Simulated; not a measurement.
A set of 12 reactions (substitution), with CCSD(T)/CBS values in kJ/mol:

| reaction | ΔE |
| --- | --- |
| `N=CC(N)=O` + CH₃NH₂ → `CNC(N)=O` + `C=N` | -13.3 |
| `CO[SiH](N)F` + `C#C[SeH]` → `C#C[Se]C` + `N[SiH](O)F` | -66.2 |
| `CCCOC` + CH₃NH₂ → `CNCOC` + `CC` | 3.5 |
| `C[CH](C)[Ge][NH2]` + `C[SiH](N)S` → `CN[SiH](C)S` + `C[CH2][Ge][NH2]` | 39.7 |
| `CCCCC` + `C=CC(=O)O` → `C=CC(=O)OCCCC` + CH₄ | 20.0 |
| `CC1=CC(C(F)(F)F)=[O+][Ga-]([CH3])([CH3])[O]1` + `[OH][Ti]([Cl])([Cl])[Cl]` → `CC1=CC(C(F)(F)F)=[O+][Ti-]([Cl])([Cl])([Cl])[O]1` + `[CH3][Ga]([CH3])[OH]` | 64.8 |
| `[CH3][SnH]([CH3])[CH3]` + `CN[SiH2]N` → `CN[SiH2]NC` + `[CH3][SnH2][CH3]` | 71.4 |
| `C#CC(=O)S` + H₂Te → `O=C(S)[TeH]` + `C#C` | -9.3 |
| `[SiH3][CH2][AlH][SiH2]Cl` + `[OH][SnH3]` → `[SiH3]C[O][SnH3]` + `[AlH2][SiH2]Cl` | 127.9 |
| `CCB(N)N` + `BNB` → `BN(B)CC` + `NBN` | 52.6 |
| `CCCC(N)=O` + H₂S → `NC(=O)S` + `CCC` | 12.6 |
| `C=C(S)C[SeH]` + `C=N` → `C=NC[SeH]` + `C=CS` | 32.1 |

Computed with an electronic-structure code on PBE0-D4/def2-TZVP structures; ΔE is electronic, products minus reactants. CCSD(T)/CBS is the MP2 limit (def2-TZVPP, def2-QZVPP) plus CCSD(T) − MP2 in def2-TZVPP, frozen cores. This one scheme is used for every species. Functionals use def2-TZVPP. B3LYP here is the variant with VWN-RPA as its local correlation; programs differ in this. def2 core potentials past Kr. For Ga, Ge, Se, Sn, Te, Ti outer-core shells are correlated without core-valence functions, which leaves a few kJ/mol of doubt a bond. Scalar relativity is left out up to krypton. Each species was taken in one conformer, which may not be the lowest. Close contacts that the SMILES don't draw, and that count in the energies: Cl···Al 2.50 Å in `[SiH3][CH2][AlH][SiH2]Cl`.

(1) Give the mean, mean absolute and largest difference (level minus CCSD(T)/CBS, kJ/mol) for: PBE-D4, r2SCAN-D4, PBE0-D4, B3LYP-D4, ωB97X-V, ωB97M-V, B2PLYP, PBE, r2SCAN, HF/def2-TZVPP, SCS-MP2/def2-TZVPP, CCSD/def2-TZVPP, HF/def2-QZVPP, CCSD/CBS(def2). (An estimate is asked.)

The largest T1 diagnostic in the set is 0.024, for `[OH][Ti]([Cl])([Cl])[Cl]` (customary mark 0.02).

CCSD(T)/CBS is a level of theory with its own doubt, and the functionals carry their triple-zeta basis error, so these figures describe this set and don't rank the functionals.

## Answers

(1) The program gave:
```json
{"level": "PBE-D4", "mean": "-2.5", "mean absolute": "5.2", "largest": "-14.2"}
{"level": "r2SCAN-D4", "mean": "-1.2", "mean absolute": "5.7", "largest": "-10.8"}
{"level": "PBE0-D4", "mean": "-0.1", "mean absolute": "5.4", "largest": "11.7"}
{"level": "B3LYP-D4", "mean": "-2.8", "mean absolute": "6.8", "largest": "-12.2"}
{"level": "ωB97X-V", "mean": "-0.4", "mean absolute": "7.2", "largest": "18.8"}
{"level": "ωB97M-V", "mean": "1.2", "mean absolute": "5.2", "largest": "14.9"}
{"level": "B2PLYP", "mean": "-1.6", "mean absolute": "5.5", "largest": "11.2"}
{"level": "PBE", "mean": "-2.8", "mean absolute": "6.0", "largest": "-15.8"}
{"level": "r2SCAN", "mean": "-1.2", "mean absolute": "5.6", "largest": "-11.8"}
{"level": "HF/def2-TZVPP", "mean": "-1.7", "mean absolute": "14.1", "largest": "-40.1"}
{"level": "SCS-MP2/def2-TZVPP", "mean": "0.8", "mean absolute": "3.9", "largest": "19.7"}
{"level": "CCSD/def2-TZVPP", "mean": "1.2", "mean absolute": "5.3", "largest": "16.9"}
{"level": "HF/def2-QZVPP", "mean": "-2.0", "mean absolute": "14.0", "largest": "-40.7"}
{"level": "CCSD/CBS(def2)", "mean": "0.7", "mean absolute": "2.7", "largest": "5.7"}
```

Wall-clock times of runs on species here (3 to 23 atoms): PBE-D4/def2-TZVPP single point (46 runs), 0.2 to 9.5 s each on 2 to 11 threads, plus one NVIDIA H100 GPU for 5 of the runs; B3LYP-D4/def2-TZVPP single point (46 runs), 0.25 to 11 s each on 2 to 11 threads, plus one NVIDIA H100 GPU for 5 of the runs; B97M-V/def2-TZVPP single point (40 runs), 0.55 to 13 s each on 2 to 11 threads, plus one NVIDIA H100 GPU for 5 of the runs; CCSD(T)/def2-QZVPP single point (9 runs), 3 s to 5.6 min each on 2 to 4 threads, plus one NVIDIA H100 GPU for one of the runs; PBE0-D4/def2-TZVP relaxation (46 runs), 0.6 to 90 s each on 2 to 11 threads, plus one NVIDIA H100 GPU for 5 of the runs; PBE0-D4/def2-TZVP vibrational analysis (36 runs), 1.5 s to 4.4 min each on 2 to 8 threads, plus one NVIDIA H100 GPU for one of the runs. They ran on various AMD EPYC, Arm Neoverse and Intel Xeon processors (where recorded). Some hosts and some GPUs were shared, and the program was a development build.
